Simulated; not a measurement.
The gradient vanishes at this geometry of BFH (charge +1), reached from a start meant as [BFH]+.

```xyz
3

B      1.5888     0.0352     0.0177
F     -0.3237    -0.0072    -0.0036
H     -1.2651    -0.0280    -0.0141
```
Charge +1, spin multiplicity 1.

Problem. A frequency calculation with Hartree-Fock/6-31G, restricted as run follows. What does it show?

Solution. Minimum. Vibrational wavenumbers (cm⁻¹): 284, 284, 292, 3831. Another start of this set ends 57.1 kcal/mol lower at this level (the intended structure, bonds B1–F2, B1–H3; C∞v).
